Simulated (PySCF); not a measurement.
**Identify the compound**

Molecular formula: C8H11N. Simulated spectra:

1H NMR (400 MHz, computed): δ 7.27 (d, 2H), 6.86 (t, 1H), 3.34 (br s, 2H), 2.23 (s, 6H).

13C{1H} NMR (computed): δ 148.1 (C), 134.3 (CH), 123.4 (C), 122.4 (CH), 20.2 (CH3).

- coordinates at the GFN2-xTB level
- σ from GIAO-PBE0/pcSseg-1
- run in PySCF 2.14.0 with density-fitted response routines
- non-relativistic, equivalent nuclei averaged, no solvent, single conformer

References, each an isolated molecule treated in the same way: 1H (σref 31.72), 13C (σref 186.93) against TMS.

Which candidate is it?
A. CCCc1ccncc1
B. CCc1ccccc1N
C. Cc1cccc(C)c1N
D. N#C[C@@H]1CC[C@H]2C[C@@H]1C2
E. C#C[C@@H]1C[C@@H](C)CC=N1
F. CCCc1ccccn1

Results:

C. 

- The formula gives 4 degrees of unsaturation (1 ring in the answer).
- 5 carbon signals for 8 carbons: some carbons are equivalent by symmetry or fast rotation.
- Carbon types of the structure: 3 × C, 3 × CH, 2 × CH3, leaving 2 H on heteroatoms.
- δC 148.1: aromatic carbon bearing nitrogen; σ withdrawal by the attached heteroatom moves it downfield of the ring CH carbons.
- δC 134.3, 122.4: aromatic CH.
- δC 123.4: substituted aromatic carbon.
- δH 7.27, 6.86: hydrogen on an aromatic CH.
- δH 2.23: hydrogen on a methyl carbon on an aromatic ring; benzylic-type position, deshielded by the ring.

The others: CCc1ccccc1N would give 8 carbon signals, not 5; CCCc1ccncc1 would give 6 carbon signals, not 5; CCCc1ccccn1 would give 8 carbon signals, not 5; N#C[C@@H]1CC[C@H]2C[C@@H]1C2 would give 8 carbon signals, not 5; C#C[C@@H]1C[C@@H](C)CC=N1 would give 8 carbon signals, not 5.

The OH or NH signal is concentration- and solvent-dependent in practice; the value given is the gas-phase one. Shifts are as computed. Against solution values, carbons near 30 ppm lie about +3 ppm off and those near 130 ppm about +5 ppm. Of 1211 compounds with measured shifts, 218 miss one by over three times the rms of a fit or turn the order of signals round; such compounds aren't used in these exercises. Multiplicities follow the n + 1 count of equivalent neighbours, as no J values were calculated; m marks all less simple cases, F and P coupling included.

Timing: 6 timed runs behind this (PBE0/pcSseg-1 NMR shielding; inputs of 20 atoms) needed 31 to 42 s of wall time each (median 36 s), on one thread (processor not recorded).
